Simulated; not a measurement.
A set of 12 reactions (carbene extrusion), with CCSD(T)/CBS values in kJ/mol:

```csv
reaction,ΔE
`CCB(C)S` → `[CH2]` (triplet) + `CCBS`,484.4
`C=C(Br)CF` → `C=C(F)Br` + `[CH2]` (triplet),447.9
`C=C(Br)CF` → `C=CBr` + `[CH]F`,382.0
`CO[SiH](N)S` → `[CH2]` (triplet) + `N[SiH](O)S`,380.6
`CC(C)(F)Cl` → `CC(F)Cl` + `[CH2]` (triplet),458.4
`[CH3][Al]([Cl])[N]=C=O` → `O=C=[N][AlH][Cl]` + `[CH2]` (triplet),486.5
`[AlH2][O]C[SiH2]S` → `[CH2]` (triplet) + `[AlH2][O][SiH2]S`,242.1
`B[N]([GeH3])CC` → `B[N](C)[GeH3]` + `[CH2]` (triplet),443.3
`COC(O)O` → `[CH2]` (triplet) + `OC(O)O`,392.6
`COCN[SiH3]` → `[CH2]` (triplet) + `OCN[SiH3]`,393.8
`C[NH][Ga]([F])[Cl]` → `[CH2]` (triplet) + `[NH2][Ga]([F])[Cl]`,395.0
`C=CC[Si](F)(F)F` → `C=C[Si](F)(F)F` + `[CH2]` (triplet),442.2
```

Computed with an electronic-structure code on PBE0-D4/def2-TZVP structures; ΔE is electronic, products minus reactants. CCSD(T)/CBS is the MP2 limit (def2-TZVPP, def2-QZVPP) plus CCSD(T) − MP2 in def2-TZVPP, frozen cores. This one scheme is used for every species. DFT in def2-TZVPP. B3LYP here is the variant with VWN-RPA as its local correlation; programs differ in this. Triplets are unrestricted, without spin–orbit coupling. For Br, Ga, Ge outer-core shells are correlated without core-valence functions, which leaves a few kJ/mol of doubt a bond. Scalar relativity is left out up to krypton. One conformer a species, not always the lowest.

Task: Give the mean, mean absolute and largest difference (level minus CCSD(T)/CBS, kJ/mol) for: LDA (SPW92), BLYP-D4, r2SCAN-D4, B97M-V, r2SCANh-D4, r2SCAN0-D4, PBE-QIDH, PBE0, B3LYP, LC-ωPBE, HF/def2-SVP, CCSD/def2-SVP, CCSD(T)/def2-SVP, CCSD/def2-TZVPP. (Estimate.)

Result: the program gave:
```json
{"level": "LDA (SPW92)", "mean": "75.2", "mean absolute": "75.2", "largest": "94.2"}
{"level": "BLYP-D4", "mean": "-5.6", "mean absolute": "7.6", "largest": "-15.5"}
{"level": "r2SCAN-D4", "mean": "-17.8", "mean absolute": "21.5", "largest": "-31.5"}
{"level": "B97M-V", "mean": "1.0", "mean absolute": "3.5", "largest": "-7.7"}
{"level": "r2SCANh-D4", "mean": "-19.5", "mean absolute": "23.5", "largest": "-31.8"}
{"level": "r2SCAN0-D4", "mean": "-21.7", "mean absolute": "26.2", "largest": "-32.2"}
{"level": "PBE-QIDH", "mean": "-1.8", "mean absolute": "6.2", "largest": "26.7"}
{"level": "PBE0", "mean": "-5.6", "mean absolute": "9.1", "largest": "17.7"}
{"level": "B3LYP", "mean": "-16.5", "mean absolute": "16.5", "largest": "-23.9"}
{"level": "LC-ωPBE", "mean": "-9.3", "mean absolute": "12.3", "largest": "-20.1"}
{"level": "HF/def2-SVP", "mean": "-128.3", "mean absolute": "128.3", "largest": "-151.0"}
{"level": "CCSD/def2-SVP", "mean": "-20.3", "mean absolute": "20.3", "largest": "-37.2"}
{"level": "CCSD(T)/def2-SVP", "mean": "-12.2", "mean absolute": "12.2", "largest": "-29.4"}
{"level": "CCSD/def2-TZVPP", "mean": "-21.1", "mean absolute": "21.1", "largest": "-24.7"}
```

The largest T1 diagnostic in the set is 0.018, for `[CH]F` (customary mark 0.02).

CCSD(T)/CBS is a level of theory with its own doubt, and the functionals carry their triple-zeta basis error, so these figures describe this set and don't rank the functionals.

Wall times of runs on species here (3 to 15 atoms): BLYP-D4/def2-TZVPP single point (25 runs), 0.45 to 6.5 s each on 2 to 4 threads, plus one NVIDIA H100 GPU for one of the runs; PBE0-D4/def2-TZVPP single point (25 runs), 0.5 to 5.5 s each on 2 to 4 threads, plus one NVIDIA H100 GPU for one of the runs; r2SCAN0-D4/def2-TZVPP single point (25 runs), 0.81 to 7.5 s each on 2 to 4 threads, plus one NVIDIA H100 GPU for one of the runs; B97M-V/def2-TZVPP single point (25 runs), 1.1 to 13 s each on 2 to 4 threads, plus one NVIDIA H100 GPU for one of the runs; PBE0-D4/def2-TZVP relaxation (25 runs), 2.4 to 70 s each on 2 to 4 threads, plus one NVIDIA H100 GPU for 2 of the runs; PBE0-D4/def2-TZVP vibrational analysis (24 runs), 1.9 s to 4.3 min each on 2 to 4 threads, plus one NVIDIA H100 GPU for 2 of the runs. They ran on various AMD EPYC, Arm Neoverse and Intel Xeon processors (where recorded). Some hosts and some GPUs were shared with other jobs. The program was a development build.
